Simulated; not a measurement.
Ga(TeMe2)H3 (C2H9GaTe). Total charge 0; triplet. Geometry PBE-D4/def2-SVP, that of the neutral singlet; atoms count from 1.

```xyz
13

Ga   -0.685    0.817   -1.959
Te   -0.167   -1.266   -0.174
C    -1.159   -0.309    1.500
C     1.801   -0.523    0.352
H    -0.929    0.771    1.456
H    -0.816   -0.765    2.447
H    -2.245   -0.470    1.368
H     1.737    0.578    0.431
H     2.133   -0.984    1.299
H     2.482   -0.803   -0.473
H    -2.232    0.562   -2.215
H     0.351    0.420   -3.095
H    -0.271    1.972   -0.938
```

In the def2 sets Te takes a core potential; there is no spin–orbit coupling. At PBE0-D4/def2-TZVP a singlet of charge 0 lies 4.06 eV below the triplet at the same geometry.

**Question.** Estimate the Mulliken populations from the PBE0/def2-TZVP orbitals of the program.

**Answer.** 
```json
{"atom": "Ga1", "charge (e)": "0.09", "spin (α − β)": "0.09"}
{"atom": "Te2", "charge (e)": "0.16", "spin (α − β)": "1.57"}
{"atom": "C3", "charge (e)": "-0.46", "spin (α − β)": "0.08"}
{"atom": "C4", "charge (e)": "-0.46", "spin (α − β)": "0.08"}
{"atom": "H5", "charge (e)": "0.15", "spin (α − β)": "0.03"}
{"atom": "H6", "charge (e)": "0.14", "spin (α − β)": "0.02"}
{"atom": "H7", "charge (e)": "0.16", "spin (α − β)": "0.00"}
{"atom": "H8", "charge (e)": "0.15", "spin (α − β)": "0.03"}
{"atom": "H9", "charge (e)": "0.14", "spin (α − β)": "0.02"}
{"atom": "H10", "charge (e)": "0.16", "spin (α − β)": "0.00"}
{"atom": "H11", "charge (e)": "-0.08", "spin (α − β)": "0.01"}
{"atom": "H12", "charge (e)": "-0.08", "spin (α − β)": "0.02"}
{"atom": "H13", "charge (e)": "-0.08", "spin (α − β)": "0.03"}
```
Mulliken values depend strongly on the basis.

**Question.** Where does the spin sit?

**Answer.** Summed by element: Ga 0.09, Te 1.57, C 0.16, H 0.18, of 2 unpaired in all. Largest on single atoms: Te2 1.57, Ga1 0.09, C4 0.08.

**Question.** And the Mayer bond orders between heavy atoms (over 0.3)?

**Answer.** Ga1–Te2 0.40 (2.79 Å); Te2–C3 0.69 (2.17 Å); Te2–C4 0.69 (2.17 Å).
